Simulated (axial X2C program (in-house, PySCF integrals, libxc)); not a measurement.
# A run on NhF⁺ without results

A two-component calculation with an axial X2C code built on PySCF integrals.

Input and command:
```json
{"zs": [113, 9], "q": 1, "bas": ["dyall-cv3z", "dyall-av3z"], "r0": 2.0, "levels": ["PBE0", "HF", "LDA", "PBE", "B3LYP"], "nst": 3}
```
```bash
python soeom_b.py task.json out
```

Keys: zs atomic numbers; q charge; bas basis sets; r0 starting distance in Å; levels methods; nst determinants followed.

Outcome:

The PBE0 distance search ended without bracketing a minimum (an unconverged step or the end of its range); this says nothing on whether the molecule is bound.
